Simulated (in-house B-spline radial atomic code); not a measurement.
Spin-orbit splittings of orbital energies (j = l + 1/2 less j = l - 1/2) and ratios of mean radii (lower j over upper j) along the 68-electron series, configuration [Xe] 4f14. Computed with a B-spline radial code for spherical atoms: Dirac-Hartree-Fock, average of the configuration, finite nuclei.

For ions that NIST doesn't list, the configuration is carried over from the isoelectronic series.

```
  ion    Z  splitting of 5p (eV)  radius ratio of 5p  splitting of 4f (eV)  radius ratio of 4f  splitting of 4d (eV)  radius ratio of 4d
Ds42+  110                234.38             0.88294                34.273             0.98078                116.59             0.96107
Rg43+  111                249.71             0.88016                36.096             0.98045                122.29             0.96042
Cn44+  112                265.93             0.87728                37.989             0.98012                 128.2             0.95976
Fl46+  114                301.28             0.87126                41.991             0.97943                140.69             0.95841
Mc47+  115                     ?                   ?                     ?                   ?                     ?                   ?
Lv48+  116                     ?                   ?                     ?                   ?                     ?                   ?
Ts49+  117                362.51             0.86148                48.558             0.97837                161.13             0.95633
Og50+  118                385.39               0.858                50.904             0.97801                168.43             0.95562
```

Fill in the row of Mc47+.

splitting of 5p (eV): 320.53; radius ratio of 5p: 0.8681; splitting of 4f (eV): 44.103; radius ratio of 4f: 0.97908; splitting of 4d (eV): 147.27; radius ratio of 4d: 0.95773.

Fill in the row of Lv48+.

splitting of 5p (eV): 340.91; radius ratio of 5p: 0.86485; splitting of 4f (eV): 46.292; radius ratio of 4f: 0.97873; splitting of 4d (eV): 154.08; radius ratio of 4d: 0.95703.

With what power of Z does the column «splitting of 5p (eV)» change over this range?

A fit of the logarithm of its size against log Z from Z = 110 to 118 has slope 7.08. An unscreened hydrogenic electron would give 4 at low Z; screening makes the apparent power larger near the neutral end, and relativity raises it again at high Z.

Run times: 8 timed runs behind this needed 0.7 to 1.6 s of wall time each (median 1.2 s), on one thread (processor not recorded).
